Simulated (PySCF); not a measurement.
PySCF input for C₂H₅ClGeO, SMILES O1[CH2][GeH]([CH2]1)[Cl], HF/def2-TZVP. Geometry optimised at B3LYP-D3(BJ)/def2-SVP. The structure was generated by enumeration, and PubChem lists no compound with its InChIKey, so it may never have been made.

```python
import numpy as np
from pyscf import gto, scf, dft, lo
from pyscf.data import radii
from pyscf.prop.polarizability import rks as pol

mol = gto.M(
    atom='''
    Cl   -2.06324059   -0.47624424   -0.00000001
    Ge   -0.10247387    0.48658052    0.00000001
    C     1.31438113   -0.32645567    1.14695350
    O     2.16444698   -0.43575872   -0.00000001
    C     1.31438112   -0.32645565   -1.14695350
    H    -0.35726465    2.00921109    0.00000002
    H     1.79446282    0.26984394    1.93846730
    H     1.01722168   -1.30989298    1.55601648
    H     1.01722168   -1.30989294   -1.55601651
    H     1.79446281    0.26984398   -1.93846729
    ''',
    basis='def2-TZVP',
    charge=0,
    spin=0,
    symmetry=True,
    max_memory=1600,
    verbose=4,
)
mf = scf.RHF(mol).density_fit(auxbasis='def2-universal-jkfit')
mf.conv_tol = 1e-10
mf.max_cycle = 100
mf.kernel()
mf.analyze()

# [left out here: the lines that compute and print the populations, bond orders and multipoles]
```

Log of the run:

```
PySCF version 2.14.0

[INPUT] verbose = 4
[INPUT] num. atoms = 10
[INPUT] num. electrons = 74
[INPUT] charge = 0
[INPUT] spin (= nelec alpha-beta = 2S) = 0
[INPUT] symmetry True subgroup None
[INPUT] Mole.unit = angstrom
[INPUT] Symbol           X                Y                Z      unit          X                Y                Z       unit  Magmom
[INPUT]  1 Cl    -2.063240590000  -0.476244240000  -0.000000010000 AA   -3.898959644186  -0.899971182002  -0.000000018897 Bohr   0.0
[INPUT]  2 Ge    -0.102473870000   0.486580520000   0.000000010000 AA   -0.193647549224   0.919503920348   0.000000018897 Bohr   0.0
[INPUT]  3 C      1.314381130000  -0.326455670000   1.146953500000 AA    2.483820358996  -0.616911808111   2.167427992611 Bohr   0.0
[INPUT]  4 O      2.164446980000  -0.435758720000  -0.000000010000 AA    4.090212003342  -0.823464637191  -0.000000018897 Bohr   0.0
[INPUT]  5 C      1.314381120000  -0.326455650000  -1.146953500000 AA    2.483820340099  -0.616911770317  -2.167427992611 Bohr   0.0
[INPUT]  6 H     -0.357264650000   2.009211090000   0.000000020000 AA   -0.675132342489   3.796858686539   0.000000037795 Bohr   0.0
[INPUT]  7 H      1.794462820000   0.269843940000   1.938467300000 AA    3.391043270515   0.509931142974   3.663172298425 Bohr   0.0
[INPUT]  8 H      1.017221680000  -1.309892980000   1.556016480000 AA    1.922270383170  -2.475338984690   2.940444992510 Bohr   0.0
[INPUT]  9 H      1.017221680000  -1.309892940000  -1.556016510000 AA    1.922270383170  -2.475338909101  -2.940445049202 Bohr   0.0
[INPUT] 10 H      1.794462810000   0.269843980000  -1.938467290000 AA    3.391043251617   0.509931218563  -3.663172279528 Bohr   0.0

nuclear repulsion = 457.193805851892
point group symmetry = Cs
symmetry origin: [-4.85199959e-09 -7.66105118e-10  1.78757876e-09]
symmetry axis x: [1.00000000e+00 5.47214942e-10 1.91448066e-09]
symmetry axis y: [ 5.47214919e-10 -1.00000000e+00  1.21111375e-08]
symmetry axis z: [ 1.91448067e-09 -1.21111376e-08 -1.00000000e+00]
num. orbitals of irrep A' = 126
num. orbitals of irrep A" = 82
number of shells = 82
number of NR pGTOs = 341
number of NR cGTOs = 208
basis = def2-TZVP
ecp = {}


[settings echo left out]
init E= -2688.38286508569
HOMO (A") = -0.254334244786488  LUMO (A') = 0.0548609050629818  gap/eV = 8.41363
cycle= 1 E= -2688.33100619899  delta_E= 0.0519  |g|= 0.665  |ddm|= 2.41
HOMO (A') = -0.39523030132891  LUMO (A") = 0.0714182059440347  gap/eV = 12.69815
cycle= 2 E= -2688.40673819509  delta_E= -0.0757  |g|= 0.444  |ddm|= 0.717
HOMO (A') = -0.406243628206252  LUMO (A") = 0.108491981723272  gap/eV = 14.00667
cycle= 3 E= -2688.43618644376  delta_E= -0.0294  |g|= 0.061  |ddm|= 0.259
HOMO (A') = -0.399134470141265  LUMO (A") = 0.116891306913153  gap/eV = 14.04178
cycle= 4 E= -2688.43748475282  delta_E= -0.0013  |g|= 0.0198  |ddm|= 0.0849
HOMO (A') = -0.40403456947308  LUMO (A") = 0.115569779809192  gap/eV = 14.13915
cycle= 5 E= -2688.43761286527  delta_E= -0.000128  |g|= 0.00538  |ddm|= 0.0275
HOMO (A') = -0.40357491261969  LUMO (A") = 0.115648653102205  gap/eV = 14.12879
cycle= 6 E= -2688.43762622802  delta_E= -1.34e-05  |g|= 0.00165  |ddm|= 0.00892
HOMO (A') = -0.403829340064236  LUMO (A") = 0.11571419587548  gap/eV = 14.13750
cycle= 7 E= -2688.43762785963  delta_E= -1.63e-06  |g|= 0.00069  |ddm|= 0.00348
HOMO (A') = -0.403835068290977  LUMO (A") = 0.1157237837526  gap/eV = 14.13792
cycle= 8 E= -2688.43762811299  delta_E= -2.53e-07  |g|= 0.000199  |ddm|= 0.00137
HOMO (A') = -0.403842090934757  LUMO (A") = 0.115724944973429  gap/eV = 14.13814
cycle= 9 E= -2688.43762813904  delta_E= -2.6e-08  |g|= 5.54e-05  |ddm|= 0.000473
HOMO (A') = -0.403842195085569  LUMO (A") = 0.115726093063913  gap/eV = 14.13817
cycle= 10 E= -2688.43762814035  delta_E= -1.31e-09  |g|= 1.58e-05  |ddm|= 8.77e-05
HOMO (A') = -0.403840629946951  LUMO (A") = 0.115726006923882  gap/eV = 14.13813
cycle= 11 E= -2688.43762814049  delta_E= -1.41e-10  |g|= 3.78e-06  |ddm|= 3.22e-05
HOMO (A') = -0.403840696793445  LUMO (A") = 0.115725891304631  gap/eV = 14.13813
cycle= 12 E= -2688.43762814051  delta_E= -1.55e-11  |g|= 1.17e-06  |ddm|= 7.87e-06
HOMO (A') = -0.403840624335268  LUMO (A") = 0.11572588328994  gap/eV = 14.13812
Extra cycle  E= -2688.4376281405  delta_E= 1.82e-12  |g|= 5.21e-07  |ddm|= 1.65e-06
converged SCF energy = -2688.4376281405
**** SCF Summaries ****
Total Energy =                       -2688.437628140504785
Nuclear Repulsion Energy =             457.193805851892478
One-electron Energy =                -4650.959646442994199
Two-electron Energy =                 1505.328212450596538
Two-electron Coulomb Energy =         1630.868405301470148
DFT Exchange-Correlation Energy =     -125.540192850873609
HOMO-LUMO gap [eV] =                    14.138124802052809
Wave-function symmetry = A'
occupancy for each irrep:     A'   A"
                              26   11
**** MO energy ****
MO #1 (A' #1), energy= -405.270016864946 occ= 2
[...]
pop of  0 Cl 4f-1         0.00005
pop of  0 Cl 4f+0         0.00008
pop of  0 Cl 4f+1         0.00019
pop of  0 Cl 4f+2         0.00005
pop of  0 Cl 4f+3         0.00020
pop of  1 Ge 1s           1.99998
pop of  1 Ge 2s           1.99980
pop of  1 Ge 3s           1.99918
pop of  1 Ge 4s           1.08766
pop of  1 Ge 5s           0.00340
pop of  1 Ge 6s           0.00135
pop of  1 Ge 2px          1.99997
pop of  1 Ge 2py          1.99997
pop of  1 Ge 2pz          1.99997
pop of  1 Ge 3px          1.99982
pop of  1 Ge 3py          1.99985
pop of  1 Ge 3pz          1.99984
pop of  1 Ge 4px          0.56158
pop of  1 Ge 4py          0.76371
pop of  1 Ge 4pz          0.69038
pop of  1 Ge 5px          0.01049
pop of  1 Ge 5py          0.00742
pop of  1 Ge 5pz          0.00493
pop of  1 Ge 6px          0.00061
pop of  1 Ge 6py          0.00045
pop of  1 Ge 6pz          0.00029
pop of  1 Ge 3dxy         1.99981
pop of  1 Ge 3dyz         1.99986
pop of  1 Ge 3dz^2        1.99985
pop of  1 Ge 3dxz         1.99969
pop of  1 Ge 3dx2-y2      1.99977
pop of  1 Ge 4dxy         0.00387
pop of  1 Ge 4dyz         0.00243
pop of  1 Ge 4dz^2        0.00461
pop of  1 Ge 4dxz         0.00790
pop of  1 Ge 4dx2-y2      0.00539
pop of  1 Ge 5dxy         0.00145
pop of  1 Ge 5dyz         0.00102
pop of  1 Ge 5dz^2        0.00266
pop of  1 Ge 5dxz         0.00288
pop of  1 Ge 5dx2-y2      0.00158
pop of  1 Ge 6dxy         0.00062
pop of  1 Ge 6dyz         0.00014
pop of  1 Ge 6dz^2        0.00070
pop of  1 Ge 6dxz         0.00012
pop of  1 Ge 6dx2-y2      0.00122
pop of  1 Ge 4f-3         0.00161
pop of  1 Ge 4f-2         0.00016
pop of  1 Ge 4f-1         0.00039
pop of  1 Ge 4f+0         0.00045
pop of  1 Ge 4f+1         0.00104
pop of  1 Ge 4f+2         0.00036
pop of  1 Ge 4f+3         0.00085
pop of  2 C 1s            1.99999
pop of  2 C 2s            1.05985
pop of  2 C 3s            0.00312
pop of  2 C 4s            0.00236
pop of  2 C 5s            0.00018
pop of  2 C 2px           1.00115
pop of  2 C 2py           1.12877
pop of  2 C 2pz           0.92799
pop of  2 C 3px           0.00325
pop of  2 C 3py           0.00275
pop of  2 C 3pz           0.00375
pop of  2 C 4px           0.00133
pop of  2 C 4py           0.00092
pop of  2 C 4pz           0.00052
pop of  2 C 3dxy          0.00341
pop of  2 C 3dyz          0.00368
pop of  2 C 3dz^2         0.00373
pop of  2 C 3dxz          0.00349
pop of  2 C 3dx2-y2       0.00162
pop of  2 C 4dxy          0.00027
pop of  2 C 4dyz          0.00030
pop of  2 C 4dz^2         0.00018
pop of  2 C 4dxz          0.00051
pop of  2 C 4dx2-y2       0.00041
pop of  2 C 4f-3          0.00014
pop of  2 C 4f-2          0.00070
pop of  2 C 4f-1          0.00027
pop of  2 C 4f+0          0.00018
pop of  2 C 4f+1          0.00039
pop of  2 C 4f+2          0.00056
pop of  2 C 4f+3          0.00009
pop of  3 O 1s            1.99999
pop of  3 O 2s            1.63986
pop of  3 O 3s            0.00350
pop of  3 O 4s            0.00076
pop of  3 O 5s            0.00003
pop of  3 O 2px           1.62504
pop of  3 O 2py           1.92019
pop of  3 O 2pz           1.24220
pop of  3 O 3px           0.00343
pop of  3 O 3py           0.00734
pop of  3 O 3pz           0.00405
pop of  3 O 4px           0.00121
pop of  3 O 4py           0.00133
pop of  3 O 4pz           0.00067
pop of  3 O 3dxy          0.00205
pop of  3 O 3dyz          0.00010
pop of  3 O 3dz^2         0.00045
pop of  3 O 3dxz          0.00522
pop of  3 O 3dx2-y2       0.00323
pop of  3 O 4dxy          0.00013
pop of  3 O 4dyz          0.00007
pop of  3 O 4dz^2         0.00006
pop of  3 O 4dxz          0.00011
pop of  3 O 4dx2-y2       0.00025
pop of  3 O 4f-3          0.00006
pop of  3 O 4f-2          0.00000
pop of  3 O 4f-1          0.00010
pop of  3 O 4f+0          0.00010
pop of  3 O 4f+1          0.00029
pop of  3 O 4f+2          0.00006
pop of  3 O 4f+3          0.00007
pop of  4 C 1s            1.99999
pop of  4 C 2s            1.05985
pop of  4 C 3s            0.00312
pop of  4 C 4s            0.00236
pop of  4 C 5s            0.00018
pop of  4 C 2px           1.00115
pop of  4 C 2py           1.12877
pop of  4 C 2pz           0.92799
pop of  4 C 3px           0.00325
pop of  4 C 3py           0.00275
pop of  4 C 3pz           0.00375
pop of  4 C 4px           0.00133
pop of  4 C 4py           0.00092
pop of  4 C 4pz           0.00052
pop of  4 C 3dxy          0.00341
pop of  4 C 3dyz          0.00368
pop of  4 C 3dz^2         0.00373
pop of  4 C 3dxz          0.00349
pop of  4 C 3dx2-y2       0.00162
pop of  4 C 4dxy          0.00027
pop of  4 C 4dyz          0.00030
pop of  4 C 4dz^2         0.00018
pop of  4 C 4dxz          0.00051
pop of  4 C 4dx2-y2       0.00041
pop of  4 C 4f-3          0.00014
pop of  4 C 4f-2          0.00070
pop of  4 C 4f-1          0.00027
pop of  4 C 4f+0          0.00018
pop of  4 C 4f+1          0.00039
pop of  4 C 4f+2          0.00056
pop of  4 C 4f+3          0.00009
pop of  5 H 1s            1.08510
pop of  5 H 2s            0.00406
pop of  5 H 3s            0.00064
pop of  5 H 2px           0.00018
pop of  5 H 2py           0.00334
pop of  5 H 2pz           0.00003
pop of  6 H 1s            0.88332
pop of  6 H 2s            0.00549
pop of  6 H 3s            0.00214
pop of  6 H 2px           0.00042
pop of  6 H 2py           0.00047
pop of  6 H 2pz           0.00077
pop of  7 H 1s            0.89277
pop of  7 H 2s            0.00535
pop of  7 H 3s            0.00216
pop of  7 H 2px           0.00016
pop of  7 H 2py           0.00131
pop of  7 H 2pz           0.00032
pop of  8 H 1s            0.89277
pop of  8 H 2s            0.00535
pop of  8 H 3s            0.00216
pop of  8 H 2px           0.00016
pop of  8 H 2py           0.00131
pop of  8 H 2pz           0.00032
pop of  9 H 1s            0.88332
pop of  9 H 2s            0.00549
pop of  9 H 3s            0.00214
pop of  9 H 2px           0.00042
pop of  9 H 2py           0.00047
pop of  9 H 2pz           0.00077
 [note: PySCF takes these on meta-Lowdin orbitals]
 ** Mulliken atomic charges  **
charge of    0Cl =     -0.37244
charge of    1Ge =      0.82890
charge of    2C =     -0.15587
charge of    3O =     -0.46197
charge of    4C =     -0.15587
charge of    5H =     -0.09337
charge of    6H =      0.10738
charge of    7H =      0.09793
charge of    8H =      0.09793
charge of    9H =      0.10738
Dipole moment(X, Y, Z, Debye):  0.36393,  1.17163,  0.00000
Mulliken charges [-0.4044  0.6132 -0.1521 -0.3748 -0.1521  0.0128  0.1185  0.1102  0.1102
  0.1185] spin [0. 0. 0. 0. 0. 0. 0. 0. 0. 0.]
lowdin charges [ 0.0279  0.3733 -0.4208  0.0674 -0.4208 -0.068   0.1091  0.1114  0.1114
  0.1091] spin [0. 0. 0. 0. 0. 0. 0. 0. 0. 0.]
meta_lowdin charges [-0.3724  0.8289 -0.1559 -0.462  -0.1559 -0.0934  0.1074  0.0979  0.0979
  0.1074] spin [0. 0. 0. 0. 0. 0. 0. 0. 0. 0.]
IAO charges [-0.3768  0.9498 -0.2518 -0.469  -0.2518 -0.1242  0.1363  0.1256  0.1256
  0.1363] spin [0. 0. 0. 0. 0. 0. 0. 0. 0. 0.]
bond order Cl1-Ge2: Mayer 0.918, Wiberg (Lowdin) 1.580
bond order Ge2-C3: Mayer 0.933, Wiberg (Lowdin) 1.039
bond order Ge2-O4: Mayer 0.008, Wiberg (Lowdin) 0.219
bond order C3-O4: Mayer 0.917, Wiberg (Lowdin) 1.430
bond order Ge2-C5: Mayer 0.933, Wiberg (Lowdin) 1.039
bond order C3-C5: Mayer -0.040, Wiberg (Lowdin) 0.274
bond order O4-C5: Mayer 0.917, Wiberg (Lowdin) 1.430
bond order Ge2-H6: Mayer 0.957, Wiberg (Lowdin) 0.934
bond order C3-H7: Mayer 0.965, Wiberg (Lowdin) 0.923
bond order C3-H8: Mayer 0.951, Wiberg (Lowdin) 0.913
bond order C5-H9: Mayer 0.951, Wiberg (Lowdin) 0.913
bond order C5-H10: Mayer 0.965, Wiberg (Lowdin) 0.923
dipole / D [0.3639 1.1716 0.    ] traceless quadrupole (Buckingham) / D A [[-12.2322   0.9474   0.    ]
 [  0.9474   3.8325  -0.    ]
 [  0.      -0.       8.3997]]
ESP charges [-0.2425  0.3643 -0.0671 -0.3417 -0.0671 -0.0264  0.0968  0.0935  0.0935
  0.0968]
Isotropic polarizability 63.8663436596
Polarizability anisotropy 17.1532406327
```

The calculation finished and met its thresholds.

Cost: around 40 core-seconds (rough).
